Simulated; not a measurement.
Po V, configuration [Hg].

All-electron calculation, Dirac Kohn-Sham, PBE, spin-unpolarised, spherical densities, finite nucleus; Fermi nuclear charge, rms radius 5.5628 fm. Program: a radial shooting solver on a logarithmic mesh with Libxc functionals.

Energy parts (eV):
total: -605104.16
kinetic: 710023.91
electron-nucleus: -1532750.22
Hartree: 228664.55
exchange-correlation: -11042.40

Orbitals (lengths in bohr, moments of r in powers of bohr; r(90%) holds 90 % of the orbital's charge):
orbital  occ.  eigenvalue (eV)       <r^4>      <r^2>      <r>  r(90%)
1s1/2       2        -93076.46   3.139e-07  0.0003357  0.01554  0.0285
2s1/2       2        -16818.21  0.00004450   0.005020  0.06468   0.102
2p1/2       2        -16176.16  0.00002605   0.003517  0.05291  0.0887
2p3/2       4        -13720.02  0.00004326   0.004695  0.06208   0.101
3s1/2       2        -4112.350    0.001600    0.03249   0.1681   0.248
3p1/2       2        -3819.922    0.001378    0.02944   0.1587   0.239
3p3/2       4        -3268.108    0.001999    0.03573   0.1754   0.263
3d3/2       4        -2787.413    0.001301    0.02715   0.1521   0.237
3d5/2       6        -2670.870    0.001452    0.02885   0.1571   0.243
4s1/2       2        -987.7268     0.03445     0.1547   0.3700   0.530
4p1/2       2        -859.6076     0.03603     0.1562   0.3704   0.538
4p3/2       4        -722.7036     0.05122     0.1866   0.4052   0.587
4d3/2       4        -513.9224     0.05784     0.1921   0.4079   0.607
4d5/2       6        -488.3698     0.06411     0.2024   0.4189   0.623
4f5/2       6        -216.8614     0.08899     0.2160   0.4260   0.672
5s1/2       2        -211.9405      0.7701     0.7346   0.8100    1.15
4f7/2       8        -210.8809     0.09401     0.2221   0.4320   0.681
5p1/2       2        -166.7682       1.007     0.8301   0.8587    1.23
5p3/2       4        -139.5868       1.482      1.005   0.9452    1.36
5d3/2       4         -75.5384       3.469      1.477    1.136    1.68
5d5/2       6         -72.0128       3.931      1.572    1.172    1.74
6s1/2       2         -53.7853       22.32      3.960    1.886    2.68

The highest occupied level is 6s1/2 at -53.785 eV. Summed over all electrons, <r^2> = 37.42 bohr^2, which gives a Langevin (diamagnetic) susceptibility term of -29.6 x 10^-6 cm^3/mol. The density falls to 0.001 e/bohr^3 at r = 3.28 bohr.

The run behind this needed 0.17 s (wall time) on one thread (processor not recorded).
